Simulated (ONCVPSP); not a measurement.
## What one change does to a pseudopotential (actinium (Ac), ONCV)

| Property | Result |
| --- | --- |
| Element | actinium |
| Generator | ONCVPSP 4.0.1 |
| Type | optimised norm-conserving Vanderbilt (ONCV) |
| Functional | PBEsol |
| Relativity | fully relativistic |
| Frozen core | [Xe] 4f14 5d10 |
| Valence charge | 11 |
| Reference configuration | 6s2 6p6 6d1 7s1.5 7p0.5 |
| Partial waves | 6s+7s: rc 2.45 bohr, ncon 3, nbas 8, qcut 5.6 1/bohr, 2 projectors; 6p+7p: rc 3.70 bohr, ncon 5, nbas 9, qcut 3.3 1/bohr, 2 projectors; 6d: rc 4.00 bohr, ncon 4, nbas 8, qcut 4.6 1/bohr, 2 projectors, debl 0.4 Ha; f scattering state at 0.05 Ha: rc 3.30 bohr, ncon 3, nbas 7, qcut 3.5 1/bohr, 2 projectors, debl 3.7 Ha |
| Local potential | polynomial inside 2.05 bohr (lpopt 5, dvloc0 0 Ha) |
| Core correction | Teter function, fcfact 4.5, rcfact 1.15 |

Open shells are filled in proportion to 2j + 1.

In the f channel the program set the typed energies aside and used -0.012, 3.688 Ha (j = l + 1/2; the other j can differ).

All-electron outer shells of the reference configuration (PBEsol, scalar-relativistic, ld1.x):

```tsv
shell	level (eV)	outermost node (bohr)	outermost maximum (bohr)
5d	-80.78	0.45	0.86
6s	-41.32	0.83	1.45
6p	-20.80	0.95	1.75
7s	-4.37	1.90	3.71
6d	-2.76	1.17	2.62
7p	-1.49	2.39	5.14
```

Change: s: qcut 4.1.

Cutoffs: the cutoffs (Ha) at which the residual kinetic energy of the hardest occupied pseudo-wave falls to 1 and 0.1 mHa per electron; they do not see the model core or the augmentation charge, which bear on the density cutoff. Errors are all-electron minus pseudo energies relative to the spin-unpolarised reference configuration.

Problem. How do hardness, ghosts and transferability respond?

Solution. The potential gets softer (9.9 Ha and 12 Ha → 6.3 Ha and 7.8 Ha); of the 3 tests that both files solve, the error grows in 1 and shrinks in 0 by more than 15 % and 0.3 meV (median size 0.3 → 0.4 meV); the range in which the s phases agree narrows (upper end 2.7 → 1.6); neither file shows a bound ghost. The waves are optimised to have the least kinetic energy above qcut, so the cutoff follows it (qcut²/2 in Ha).

```tsv
quantity	base	changed
cutoff, loose	9.9 Ha	6.3 Ha
cutoff, tight	12 Ha	7.8 Ha
loose cutoff by channel	s 9.9 Ha, p 4.4 Ha, d 4.4 Ha	s 6.3 Ha, p 4.4 Ha, d 4.4 Ha
bound ghosts	none	none
GHOST(+) flags under 300 eV	s at 77.2 eV, f7/2 at 108.7 eV, f5/2 at 109.0 eV	f7/2 at 108.7 eV, f5/2 at 109.0 eV
tests with a reliable result	3 of 4	3 of 4
error for 6s2 6p6 6d1 7s2 7p0, meV [ΔE -1.40 eV]	-0.1	-0.3
error for 6s2 6p6 6d1 7s1 7p0, meV [ΔE 4.90 eV]	-0.3	-0.4
error for 6s2 6p6 6d1 7s0 7p0, meV [ΔE 16.13 eV]	-1.5	-4.4
s: phases at 2.48 bohr within 0.05 rad from the reference energy up to (Ha; the scan ends near 5)	2.7	1.6
p3/2: phases at 3.75 bohr within 0.05 rad from the reference energy up to (Ha; the scan ends near 5)	1.6	1.6
p1/2: phases at 3.75 bohr within 0.05 rad from the reference energy up to (Ha; the scan ends near 5)	1.7	1.7
d5/2: phases at 4.06 bohr within 0.05 rad from the reference energy up to (Ha; the scan ends near 5)	2.1	2.1
d3/2: phases at 4.06 bohr within 0.05 rad from the reference energy up to (Ha; the scan ends near 5)	2.1	2.1
f7/2: phases at 3.35 bohr within 0.05 rad from the reference energy up to (Ha; the scan ends near 5)	0.0	0.0
f5/2: phases at 3.35 bohr within 0.05 rad from the reference energy up to (Ha; the scan ends near 5)	0.0	0.0
rms error of d²Exc/dni dnj with the model core, mHa	3.49	3.25
```

Base: The cutoffs count occupied waves only; projector 2 of the f channel, the hardest unoccupied one, needs 27 Ha at the loose tolerance. Changed file: The cutoffs count occupied waves only; projector 2 of the f channel, the hardest unoccupied one, needs 27 Ha at the loose tolerance.

Run times: of two timed runs behind this, the shorter took 16 s of wall time and the longer 19 s, on one thread (processor not recorded).
